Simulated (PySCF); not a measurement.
Isomers of C7H10, mass 94.078 u with the commonest isotopes. Level of theory: CAM-B3LYP/def2-SVPD in PySCF (dipole) on a GFN2-xTB geometry, gas phase. One conformer each, none proved a minimum here; rigid rotors.

Question: Order these by rotational constant A, largest first.
A. `[CH2:1]=[CH:2][CH:3]([CH:4]=[CH2:5])[CH:6]=[CH2:7]` with C1–C2–C3–C4 117°, C2–C3–C4–C5 131°, C2–C3–C6–C7 123°
B. `[CH2:1]=[CH:2]/[CH:3]=[CH:4]/[C:5](=[CH2:6])[CH3:7]` with C1–C2–C3–C4 -179°, C3–C4–C5–C6 180°
C. `[CH2:1]=[CH:2]/[CH:3]=[CH:4]\[CH2:5][CH:6]=[CH2:7]` with C1–C2–C3–C4 -178°, C3–C4–C5–C6 -113°, C4–C5–C6–C7 -116°
D. `C1=C[C@H]2CC[C@@H]1C2`
E. `[CH2:1]=[CH:2][C:3](=[CH2:4])[C:5](=[CH2:6])[CH3:7]` with C1–C2–C3–C4 -179°, C2–C3–C5–C6 81°

Answer: C (9418 MHz), B (7691 MHz), D (3996 MHz), E (3221 MHz), A (3116 MHz).

Question: Order these by rotational constant C, largest first.
A. `[CH2:1]=[CH:2][CH:3]([CH:4]=[CH2:5])[CH:6]=[CH2:7]` with C1–C2–C3–C4 117°, C2–C3–C4–C5 131°, C2–C3–C6–C7 123°
B. `[CH2:1]=[CH:2]/[CH:3]=[CH:4]\[CH2:5][CH:6]=[CH2:7]` with C1–C2–C3–C4 -178°, C3–C4–C5–C6 -113°, C4–C5–C6–C7 -116°
C. `[CH2:1]=[CH:2]/[CH:3]=[CH:4]/[C:5](=[CH2:6])[CH3:7]` with C1–C2–C3–C4 -179°, C3–C4–C5–C6 180°
D. `[CH2:1]=[CH:2][C:3](=[CH2:4])[C:5](=[CH2:6])[CH3:7]` with C1–C2–C3–C4 -179°, C2–C3–C5–C6 81°
E. `C1=C[C@H]2CC[C@@H]1C2`

Answer: E (3081 MHz), D (1847 MHz), A (1414 MHz), C (1043 MHz), B (1001 MHz).

Question: Order these by out-of-plane moment Σ m c² = (Ia + Ib − Ic)/2, largest first.
A. `[CH2:1]=[CH:2][C:3](=[CH2:4])[C:5](=[CH2:6])[CH3:7]` with C1–C2–C3–C4 -179°, C2–C3–C5–C6 81°
B. `[CH2:1]=[CH:2][CH:3]([CH:4]=[CH2:5])[CH:6]=[CH2:7]` with C1–C2–C3–C4 117°, C2–C3–C4–C5 131°, C2–C3–C6–C7 123°
C. `[CH2:1]=[CH:2]/[CH:3]=[CH:4]\[CH2:5][CH:6]=[CH2:7]` with C1–C2–C3–C4 -178°, C3–C4–C5–C6 -113°, C4–C5–C6–C7 -116°
D. `[CH2:1]=[CH:2]/[CH:3]=[CH:4]/[C:5](=[CH2:6])[CH3:7]` with C1–C2–C3–C4 -179°, C3–C4–C5–C6 180°
E. `C1=C[C@H]2CC[C@@H]1C2`

Answer: E (53.45 u·Å²), A (49.25 u·Å²), B (16.67 u·Å²), C (15.77 u·Å²), D (1.57 u·Å²).

```tsv
SMILES	point group	Ia (u·Å²)	Ib (u·Å²)	Ic (u·Å²)	κ	μa (D)	μb (D)	μc (D)
C=C/C=C/C(=C)C	Cs	65.71	422.12	484.69	-0.95	0.11	0.25	0.01
C=C/C=C\CC=C	C1	53.66	482.77	504.88	-0.99	0.08	0.04	0.14
C=CC(C=C)C=C	C1	162.19	228.61	357.46	-0.06	0.05	0.03	0.04
C1=C[C@H]2CC[C@@H]1C2	Cs	126.47	144.49	164.05	-0.09	0.30	0.00	0.04
C=CC(=C)C(=C)C	C1	156.89	215.19	273.57	-0.27	0.06	0.01	0.32
```

Time and hardware: 5 timed runs behind this (TDDFT CAM-B3LYP/def2-SVPD; inputs of 17 atoms) took 38 to 70 s of wall time each (median 43 s), on one thread (processor not recorded).
